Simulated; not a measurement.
Q: Coulomb parameter of the 4f shell of the neodymium ion Nd3+ in the model configuration [Xe] 4f2 6s1, as a second difference U = [E(n + 0.25) + E(n - 0.25) - 2 E(n)] / (0.25)^2 with all orbitals relaxed. "Bare": the charge of the atom changes with n. "Screened": the 6s shell takes up the change at fixed total charge, which measures U(4f,4f) + U(6s,6s) - 2 U(4f,6s). Method: scalar-relativistic Kohn-Sham, PBE, spin-unpolarised, spherical densities, finite nucleus; Fermi nuclear charge, rms radius 4.9123 fm; computed with a radial shooting solver on a logarithmic mesh with Libxc functionals. Estimate both.

A: U(bare) = 19.259 eV, U(screened by 6s) = 8.288 eV, against the Slater integral F0(4f,4f) = 27.720 eV with frozen orbitals.

Time and hardware: 5 timed runs behind this took 0.16 to 0.17 s of wall time each (median 0.16 s), on one thread (processor not recorded).
